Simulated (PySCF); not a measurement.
## Radial density of Fr+ (francium, charge +1)

UHF, [Rn], closed-shell 1S. All numbers are calculated (PySCF 2.14, the spin-free X2C one-electron Hamiltonian (Gaussian nucleus), in aug-cc-pVTZ-X2C).

```tsv
r (bohr)	4πr²ρ (e/bohr)
0.0181	108.2
0.0304	139.1
0.0511	164.5
0.0860	132.1
0.145	152.5
0.243	94.83
0.409	88.06
0.688	33.41
1.16	15.24
1.95	5.762
3.28	1.082
5.51	0.01844
```

Densities and radii are taken from the X2C orbitals without a picture-change correction, which distorts them close to the nucleus.

Spin-orbit coupling, which splits the p, d and f shells strongly at this Z, is absent.
